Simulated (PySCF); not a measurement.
Highest occupied level (eV) of eight boron compounds: PBE beside M06-2X, computed with PySCF for isolated molecules in the bases named; differences from unrounded values. The eight are the first of their class met in an unordered collection, after screening for sound electronic states; none was chosen by its value. Each molecule has one DFT geometry for both levels.

```json
[
 {"molecule": "C₂H₄BFO₂, SMILES O1B([C@H](O)C1)F", "basis": "def2-TZVP", "M06-2X": "-9.46", "PBE": "…", "difference": "…"},
 {"molecule": "C₄H₈BF, SMILES F/C=C\\B(C)C", "basis": "def2-TZVP", "M06-2X": "-9.11", "PBE": "-6.69", "difference": "2.41"},
 {"molecule": "C3H7BO2, SMILES C[C@@H]1COB1O", "basis": "def2-TZVP", "M06-2X": "-9.37", "PBE": "-6.63", "difference": "2.74"},
 {"molecule": "C4H6BNO, SMILES C=C1OC(=C)B1N", "basis": "def2-TZVP", "M06-2X": "-7.54", "PBE": "-5.20", "difference": "2.33"},
 {"molecule": "prop-1-ynylboronic acid (C₃H₅BO₂), SMILES B(O)(O)C#CC", "basis": "def2-TZVP", "M06-2X": "-8.92", "PBE": "…", "difference": "…"},
 {"molecule": "C₄H₅BO₂, SMILES C=C1C=COB1O", "basis": "def2-TZVP", "M06-2X": "-7.57", "PBE": "…", "difference": "…"},
 {"molecule": "C3H6BNO, SMILES CB(C)OC#N", "basis": "def2-TZVP", "M06-2X": "-10.38", "PBE": "-7.59", "difference": "2.79"},
 {"molecule": "C3H7BN2, SMILES NB(N)C=C=C", "basis": "def2-TZVP", "M06-2X": "-8.30", "PBE": "-5.48", "difference": "2.82"}
]
```

Question: Complete the blanks. (The exact figures need the calculation; the answer reports its results.)

Answer: 
- C₂H₄BFO₂, SMILES O1B([C@H](O)C1)F, PBE: -6.38
- C₂H₄BFO₂, SMILES O1B([C@H](O)C1)F, difference: 3.09
- prop-1-ynylboronic acid (C₃H₅BO₂), SMILES B(O)(O)C#CC, PBE: -6.41
- prop-1-ynylboronic acid (C₃H₅BO₂), SMILES B(O)(O)C#CC, difference: 2.51
- C₄H₅BO₂, SMILES C=C1C=COB1O, PBE: -5.42
- C₄H₅BO₂, SMILES C=C1C=COB1O, difference: 2.15

PBE lies below M06-2X in 0 and above it in 8 of the eight; the mean signed difference is 2.60 and the largest 3.09 eV.
